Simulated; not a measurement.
Reactions of C$_{3}$H$_{5}$ClOSi (`C#C[SiH](Cl)OC`).

Program: an electronic-structure code. Geometries: PBE0-D4/def2-TZVP. ΔE: electronic, gas phase. CCSD(T)/CBS is the MP2 limit (def2-TZVPP, def2-QZVPP) plus CCSD(T) − MP2 in def2-TZVPP, frozen cores. This one scheme is used for every species. Elements past krypton have def2 core potentials. For Ga, I outer-core shells are correlated without core-valence functions, which leaves a few kJ/mol of doubt a bond. Scalar relativity is left out up to krypton. One conformer a species, not always the lowest.

Question: Order these by ΔE at CCSD(T)/CBS, lowest first. (Best estimate.)
A. `C#C[SiH](Cl)OC` + HI → `CO[SiH](Cl)I` + acetylene
B. `C#C[SiH](Cl)OC` + `N=CO` → `C#COC=N` + `CO[SiH2]Cl`
C. `C#C[SiH](Cl)OC` + H₂ → `CO[SiH2]Cl` + acetylene
D. `C#C[SiH](Cl)OC` + `[GaH3]` → `C#[C][GaH2]` + `CO[SiH2]Cl`

Answer: A (-42.8 kJ/mol), D (-5.0 kJ/mol), C (+24.3 kJ/mol), B (+159.9 kJ/mol).

Largest T1 diagnostic: 0.015, for `C#COC=N`.

Wall-clock times of runs on species here: PBE0-D4/def2-TZVP vibrational analysis (10 runs), 0.15 s to 4.9 min each. They ran on 2 to 4 threads of Arm Neoverse V1 or Arm Neoverse V2 (where recorded). Some shared hosts; development build.
